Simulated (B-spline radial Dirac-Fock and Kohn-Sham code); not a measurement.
# Ionisation of each subshell: Ac²⁸⁺

System: the Ac²⁸⁺ ion in the configuration [Kr] 4d10 4f14 5s1; nuclear rms radius 5.6697 fm (A = 227).

Input of the calculation (task.json; shells as n, l, electrons):

```json
{"items": [{
  "Z": 89,
  "q": 28,
  "cfg": [[1, 0, 2], [2, 0, 2], [2, 1, 6], [3, 0, 2], [3, 1, 6], [3, 2, 10], [4, 0, 2], [4, 1, 6], [4, 2, 10], [4, 3, 14], [5, 0, 1]],
  "A": 227,
  "rrms": 5.6697,
  "do": ["binding"]
}]}
```

Command: `python xray_run.py task.json out`

Method: Dirac-Fock ΔSCF + Breit + QED. Computed with a radial finite-basis atomic code. Correlation energy is missing from these numbers. Energies are counted from the vacuum level. Subshells whose hole state is unreliable or did not converge are left out.

All terms are in eV, carry their sign (relaxation lowers the binding energy) and add up to the binding energy; ⟨r⟩ is the mean radius of the orbital in the initial state.

| subshell | −ε (Koopmans) | relaxation | Breit | self-energy | vacuum polarisation | binding energy | ⟨r⟩ (bohr) |
| --- | --- | --- | --- | --- | --- | --- | --- |
| K | 108305.0 | -86.26 | -427.16 | -298.91 | 71.19 | 107563.9 | 0.014 |
| L1 | 20782.1 | -46.50 | -52.29 | -47.84 | 10.91 | 20646.3 | 0.059 |
| L2 | 20020.1 | -51.60 | -86.39 | -3.47 | 1.12 | 19879.8 | 0.048 |
| L3 | 16763.2 | -46.35 | -47.45 | -4.34 | -0.33 | 16664.8 | 0.058 |
| M1 | 5819.3 | -21.56 | -10.52 | -11.28 | 2.54 | 5778.5 | 0.154 |
| M2 | 5474.9 | -22.57 | -17.61 | -1.13 | 0.29 | 5433.9 | 0.145 |
| M3 | 4721.0 | -19.81 | -9.13 | -1.17 | -0.10 | 4690.8 | 0.163 |
| M4 | 4175.2 | -23.08 | -7.99 | 0.69 | -0.11 | 4144.7 | 0.141 |
| M5 | 4020.6 | -22.15 | -5.37 | 0.29 | -0.10 | 3993.2 | 0.146 |
| N2 | 1871.0 | -5.04 | -4.41 | -0.28 | 0.08 | 1861.3 | 0.334 |
| N3 | 1672.0 | -3.94 | -2.14 | -0.29 | -0.03 | 1665.6 | 0.367 |
| N4 | 1423.0 | -4.21 | -1.63 | 0.18 | -0.03 | 1417.3 | 0.363 |
| N5 | 1385.3 | -3.86 | -1.00 | 0.08 | -0.03 | 1380.5 | 0.373 |
| N6 | 1059.1 | -4.51 | -0.37 | 0.15 | -0.02 | 1054.3 | 0.359 |
| N7 | 1049.5 | -4.32 | -0.09 | 0.11 | -0.02 | 1045.2 | 0.364 |
| O1 | 927.4 | -0.44 | -0.87 | -0.93 | 0.21 | 925.3 | 0.654 |

For the deepest level, K (1s), the Breit terms make up -0.397 % of the binding energy, QED -0.212 % and orbital relaxation -0.080 %.

Spin-orbit splittings: 2p 3215.0 eV, 3p 743.1 eV, 3d 151.4 eV, 4p 195.8 eV, 4d 36.82 eV, 4f 9.15 eV.

Going to the tabulated ground configuration of the next ion removes an electron from O1 (5s), computed at 925.3 eV. NIST lists 950 ± 50 eV as the ionisation energy of this species (theoretical), +24.66 eV from the computed value, within the stated uncertainty.
